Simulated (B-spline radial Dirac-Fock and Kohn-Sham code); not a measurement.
How the levels of lawrencium move as electrons are removed

Calculated with a B-spline atomic structure program, using multi-electron Dirac-Fock with separately optimised hole states, Breit and Lamb-shift corrections added in first order. Each ion is free and in its tabulated ground configuration. The model has no electron correlation.

Reference: Lr⁷⁶⁺, [Ar] 3d9, with K 158742.5 eV, L3 27960.9 eV, M2 12747.2 eV, M3 11030.5 eV, M4,5 10250.4 eV, Kα1 (K-L3) 130781.7 eV, Kβ1 (K-M3) 147712.0 eV, Lℓ (L3-M1) 14799.3 eV. Shifts from it, in eV (a dash: the subshell is empty, belongs to an open shell averaged over j, or its hole state is left out as unreliable):

| ion | configuration | K | L3 | M2 | M3 | M4,5 | Kα1 | Kβ1 | Lℓ |
| --- | --- | --- | --- | --- | --- | --- | --- | --- | --- |
| Lr⁷⁷⁺ | [Ar] 3d8 | +259.1 | +248.8 | +195.3 | +181.5 | +201.5 | +10.29 | +77.59 | +57.93 |
| Lr⁷⁸⁺ | [Ar] 3d7 | +520.8 | +499.9 | +392.0 | +364.4 | +404.6 | +20.93 | +156.41 | +116.75 |
| Lr⁷⁹⁺ | [Ar] 3d6 | +785.0 | +753.1 | +590.1 | +548.6 | +609.4 | +31.93 | +236.47 | +176.47 |
| Lr⁸⁰⁺ | [Ar] 3d5 | +1051.8 | +1008.5 | +789.7 | +734.1 | +815.8 | +43.28 | +317.76 | +237.08 |
| Lr⁸¹⁺ | [Ar] 3d4 | +1321.2 | +1266.1 | +990.7 | +920.9 | +1023.8 | +55.01 | +400.30 | +298.58 |
| Lr⁸²⁺ | [Ar] 3d3 | +1593.1 | +1526.0 | +1193.1 | +1109.0 | +1233.4 | +67.11 | +484.07 | +360.98 |
| Lr⁸³⁺ | [Ar] 3d2 | +1867.5 | +1788.0 | +1396.9 | +1298.4 | +1444.7 | +79.58 | +569.10 | +424.27 |
| Lr⁸⁴⁺ | [Ar] 3d1 | +2144.6 | +2052.1 | +1602.2 | +1489.2 | +1657.7 | +92.44 | +655.37 | +488.45 |
| Lr⁸⁵⁺ | [Ne] 3s2 3p6 | +2424.2 | +2318.5 | +1808.8 | +1681.3 | – | +105.69 | +742.90 | +553.53 |

Over this range K (1s) moves by +2424.2 eV and Kα1 by +105.7 eV: a line is a difference of two levels that shift in the same direction.
